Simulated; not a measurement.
The numbers below are computed, except where a source is named.
Am III, 93 electrons, occupied as [Rn] 5f6 7p1 (not the ground configuration).

Level of theory: scalar-relativistic Kohn-Sham, r2SCAN, spin-polarised, spherical densities, finite nucleus; open shells are filled with parallel spins first (spin-orbit coupling, left out, can overturn this in heavy ions); meta-GGA in the generalised Kohn-Sham scheme; Fermi nuclear charge, rms radius 5.9048 fm (a radial shooting solver on a logarithmic mesh with Libxc functionals).

Energy parts (hartree):
total: -30368.9568
kinetic: 36163.5794
electron-nucleus: -77218.5146
Hartree: 11186.0672
exchange-correlation: -500.0888

Orbitals (lengths in bohr, moments of r in powers of bohr; r(max) is where P^2 peaks):
orbital  occ.  eigenvalue (hartree)      <r^2>    r(max)
1s up       1             -4614.203  0.0002390  0.007661
1s down     1             -4614.203  0.0002390  0.007661
2s up       1             -875.4926   0.003553   0.04594
2s down     1             -875.4929   0.003553   0.04594
2p up       3             -719.4232   0.003232   0.03961
2p down     3             -719.4230   0.003232   0.03961
3s up       1             -224.4771    0.02273    0.1302
3s down     1             -224.4413    0.02273    0.1302
3p up       3             -181.3390    0.02469    0.1338
3p down     3             -181.3015    0.02469    0.1338
3d up       5             -145.5522    0.02065    0.1097
3d down     5             -145.5238    0.02064    0.1097
4s up       1             -59.13581     0.1042    0.2896
4s down     1             -59.11885     0.1042    0.2896
4p up       3             -45.01109     0.1224    0.3107
4p down     3             -45.00018     0.1224    0.3108
4d up       5             -31.33547     0.1332    0.3136
4d down     5             -31.32186     0.1332    0.3137
4f up       7             -17.10675     0.1301    0.2713
4f down     7             -17.07715     0.1300    0.2715
5s up       1             -13.95009     0.4422    0.5988
5s down     1             -13.84742     0.4388    0.5971
5p up       3              -9.54882     0.5631    0.6659
5p down     3              -9.40451     0.5581    0.6635
5d up       5              -5.01141     0.7718    0.7474
5d down     5              -4.83189     0.7667    0.7442
5f up       6              -0.89089      1.835    0.9456
5f down     0              -0.71167      1.982    0.9449
6s up       1              -2.69873      2.088     1.261
6s down     1              -2.54781      2.169     1.271
6p up       3              -1.60456      3.124     1.501
6p down     3              -1.50173      3.262     1.521
7p up       1              -0.44633      19.73     3.889

The highest occupied level is 7p up at -12.145 eV. The configuration is held as typed, so some empty levels lie below it. The electron density at the nucleus is 8.749e+06 e/bohr^3 (large components only). Spin moment in Bohr magnetons: 7.

The run behind this took 0.38 s of wall time on one thread (processor not recorded).
